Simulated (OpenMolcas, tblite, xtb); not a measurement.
**How methods differ on C2H3AlF2 (SMILES C=[CH][Al]([F])[F])**

C2H3AlF2: 8 atoms, total charge 0, spin state singlet. As SMILES, `C=[CH][Al]([F])[F]`. Geometry: relaxed at PBE0-D4/def2-TZVP.

Quantity: the dipole moment, in D. The values are calculated.

```tsv
level	kind	program	value (D)	CPU time
GFN0-xTB	semi-empirical	xtb	2.53	-
IPEA1-xTB	semi-empirical	tblite	4.01	-
HF/def2-SVP	Hartree–Fock	OpenMolcas	2.53	6.7 s
SVWN5/def2-SVP	LDA	OpenMolcas	2.28	20 s
BLYP/def2-SVP	GGA	OpenMolcas	2.16	29 s
r2SCAN/def2-SVP	meta-GGA	OpenMolcas	2.25	37 s
B3LYP/def2-SVP	global hybrid	OpenMolcas	2.27	28 s
```

The values span 2.16 to 4.01 D. Magnitudes only. CPU times are rough (shared hosts, several kinds of processor): they show what a rung costs within a factor of a few.

Hardware for the timed runs behind this: one thread of Arm Neoverse V2. The machines were shared with other jobs.
